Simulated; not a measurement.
Which is lower?

Two relaxed structures of C3H5B, closed shell (PBE0-D4/def2-TZVP; forces vanish, vibrations not checked).

A:

B1  (0.081, -0.044, -0.322)
C2  (-0.421, 0.954, -1.210)
C3  (0.076, -0.406, 1.145)
C4  (0.071, -0.694, 2.317)
H5  (-0.230, 0.929, -2.278)
H6  (-1.020, 1.798, -0.882)
H7  (1.098, -0.634, -0.988)
H8  (0.371, -1.105, -1.107)
H9  (0.062, -0.942, 3.353)
(Å)

B:

```
9
angstrom
B 0.1782 -0.4349 0.5685
C -0.2167 -0.3813 -0.8873
C -0.4894 0.7879 -1.4771
C 0.5577 -0.4521 1.8962
H -0.6943 0.8632 -2.5413
H -0.5023 1.7134 -0.9108
H 1.5129 -0.0612 2.2329
H -0.2147 -1.2826 -1.4967
H -0.0745 -0.8564 2.6806
```

Basis: def2-TZVPP; cores frozen in the correlated methods. B3LYP uses VWN-RPA correlation.

Which structure is lower at CCSD(T), and by how much? (An estimate is asked for; the value comes from the calculation.)

By the calculation: B, by 1.787 eV (electronic energy, against the other). By their contacts, A is C₃H₅B ([CH][C][B]1([CH2])[H][H]1) and B is C₃H₅B ([CH2][B][CH][CH2]).

All methods give the same order:

```tsv
method	E(B) − E(A) (eV)
PBE-D4	-1.692
r2SCAN-D4	-1.778
PBE0-D4	-1.876
B3LYP-D4	-1.861
wB97M-V	-1.898
HF	-2.385
MP2	-1.670
CCSD	-1.904
CCSD(T)	-1.787
```

T1 diagnostic: at most 0.014. The restricted Hartree–Fock reference is unstable towards an unrestricted one at one or more of these structures.

Labels in which every atom is bracketed show which atoms are joined, not bond orders.

For scale, one of the runs: CCSD(T)/def2-TZVPP, 194 basis functions, launched by `dft run in.yaml --threads 2 --pin off --events-out ev --progress --plain --max-ram 4352MiB`. The run took 58 s on 2 CPU threads of an Intel Xeon Platinum 8259CL (shared host), with 2.3 GiB of host memory at its peak.
